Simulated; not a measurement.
`O/[C]([AlH2])=C\Cl` + `BS` → `B[S][AlH2]` + `O/C=C\Cl`  (ligand exchange at the Al–C bond)

Calculated with an electronic-structure code (gas phase, PBE0-D4/def2-TZVP geometries, no zero-point term in ΔE). CCSD(T)/CBS is the MP2 limit (def2-TZVPP, def2-QZVPP) plus CCSD(T) − MP2 in def2-TZVPP, frozen cores. This one scheme is used for every species. Double bonds are as drawn, so ΔE can hold a change between cis and trans. DFT in def2-TZVPP. B3LYP here is the variant with VWN-RPA as its local correlation; programs differ in this. Each species was taken in one conformer, which may not be the lowest.

`O/[C]([AlH2])=C\Cl`:

```xyz
9

O     1.016   -0.193    1.379
C     0.215   -0.076    0.297
Al   -0.154    1.674   -0.493
C    -0.368   -1.128   -0.293
Cl   -0.135   -2.742    0.294
H     1.078   -1.129    1.622
H     0.471    2.997    0.105
H    -1.111    1.649   -1.755
H    -1.011   -1.052   -1.157
```

`BS`:

Z-matrix (Å, degrees):
```
B
S 1 1.765
H 1 1.192 2 115.8
H 1 1.190 2 121.4 3 -180.0
H 2 1.344 1 99.2 3 180.0
```

`B[S][AlH2]`:

```xyz
7

B     0.941    0.183    1.211
S     0.798   -1.090   -0.035
Al   -0.877   -0.264   -1.207
H     0.221    1.135    1.215
H     1.787    0.041    2.040
H    -1.526    1.105   -0.768
H    -1.345   -1.112   -2.456
```

`O/C=C\Cl`:

Z-matrix (Å, degrees):
```
C
C 1 1.329
O 1 1.339 2 126.4
H 1 1.083 2 120.5 3 180.0
Cl 2 1.727 1 120.6 3 -0.0
H 2 1.078 1 123.5 3 -180.0
H 3 0.968 1 108.3 2 -0.0
```

```
             level  ΔE (kcal/mol)  difference from CCSD(T)/CBS
            PBE-D4          -19.8                          1.7
         r2SCAN-D4          -20.7                          0.8
           PBE0-D4          -21.4                          0.1
          B3LYP-D4          -20.1                          1.4
           ωB97X-V          -21.1                          0.4
           ωB97M-V          -20.9                          0.6
            B2PLYP          -20.7                          0.8
               PBE          -19.9                          1.6
            r2SCAN          -20.8                          0.7
              PBE0          -21.5                          0.0
             B3LYP          -20.3                          1.2
     HF/def2-TZVPP          -23.5                         -2.0
    MP2/def2-TZVPP          -21.5                          0.0
SCS-MP2/def2-TZVPP          -21.2                          0.3
   CCSD/def2-TZVPP          -21.2                          0.3
CCSD(T)/def2-TZVPP          -20.8                          0.7
     HF/def2-QZVPP          -23.5                         -2.0
    MP2/def2-QZVPP          -21.9                         -0.4
SCS-MP2/def2-QZVPP          -21.7                         -0.2
      HF/CBS(def2)          -23.5                         -2.0
     MP2/CBS(def2)          -22.2                         -0.7
    CCSD/CBS(def2)          -22.0                         -0.5
       CCSD(T)/CBS          -21.5                            0
```

Largest T1 diagnostic among the species: 0.015.

From PBE to PBE0 (25 % exact exchange), in def2-TZVPP and without D4, ΔE moves by −1.6 kcal/mol. In def2-TZVPP, CCSD(T) changes the Hartree–Fock value by +2.7 kcal/mol (the triples alone add +0.5 kcal/mol) and MP2 changes it by +2.0 kcal/mol.

CCSD(T)/CBS has its own doubt, a few kJ/mol and more with outer-core shells, so smaller differences from it don't rank the levels.

Wall-clock times of runs on species here (5 to 9 atoms): PBE-D4/def2-TZVPP single point (4 runs), 0.66 to 2.1 s each on 2 to 4 threads; B3LYP-D4/def2-TZVPP single point (4 runs), 0.75 to 4.1 s each on 2 to 4 threads; wB97X-V/def2-TZVPP single point (4 runs), 1.6 to 6.5 s each on 2 to 4 threads; CCSD(T)/def2-QZVPP single point, 12 s on 2 threads; PBE0-D4/def2-TZVP relaxation (4 runs), 4.1 to 22 s each on 2 to 4 threads; PBE0-D4/def2-TZVP vibrational analysis (3 runs), 8 to 75 s each on 2 threads. They ran on various AMD EPYC and Arm Neoverse processors. The hosts were shared with other jobs. The program was a development build.
